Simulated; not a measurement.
Values are calculated unless marked as measured or tabulated.
Q: Isoelectronic series with 11 electrons, each ion in its NIST ground configuration. Level of theory: Dirac Kohn-Sham, BLYP, spin-unpolarised, spherical densities, point nucleus (a radial shooting solver on a logarithmic mesh with Libxc functionals). Total energies (hartree) and orbital eigenvalues (Ry):

ion    configuration  E (hartree)      3s1/2      2p3/2      2p1/2
S5+         [Ne] 3s1   -392.33137   -5.93972  -17.35866  -17.45346
Sc10+       [Ne] 3s1   -726.74014  -17.52783  -45.38505  -45.73780
Fe15+       [Ne] 3s1  -1166.85204  -34.83522  -85.98446  -86.93427
Ga20+       [Ne] 3s1  -1714.33235  -57.92037  -139.1541  -141.2620
Kr25+       [Ne] 3s1  -2371.32740  -86.88783  -204.9261  -209.0405
Nb30+       [Ne] 3s1  -3140.49839  -121.8770  -283.3511  -290.6817
Pd35+       [Ne] 3s1  -4025.08131  -163.0623  -374.4950  -386.6971
Sb40+       [Ne] 3s1  -5028.96840  -210.6566  -478.4374  -497.7109
Ba45+       [Ne] 3s1   -6156.8150  -264.9164  -595.2712  -624.4779
Pm50+       [Ne] 3s1   -7414.1791  -326.1495  -725.1025  -767.9077
Dy55+       [Ne] 3s1   -8807.7048  -394.7244  -868.0508  -929.0970
Lu60+       [Ne] 3s1  -10345.3666  -471.0835  -1024.249  -1109.372
Os65+       [Ne] 3s1  -12036.7993  -555.7608  -1193.843  -1310.346
Tl70+       [Ne] 3s1  -13893.7530  -649.4055  -1376.992  -1534.000
Pa80+       [Ne] 3s1  -18165.9425  -866.9883  -1784.655  -2059.840
Cm85+       [Ne] 3s1  -20622.6602  -993.1881  -2009.549  -2369.126
Md90+       [Ne] 3s1  -23331.4532  -1133.063  -2248.749  -2715.924

Estimate the row of Rn75+ ([Ne] 3s1).

A: E (hartree) -15930.7352; 3s1/2 -752.8160; 2p3/2 -1573.868; 2p1/2 -1782.796.

Timing: 18 timed runs behind this took 0.06 to 0.07 s of wall time each (median 0.06 s), on one thread (processor not recorded).
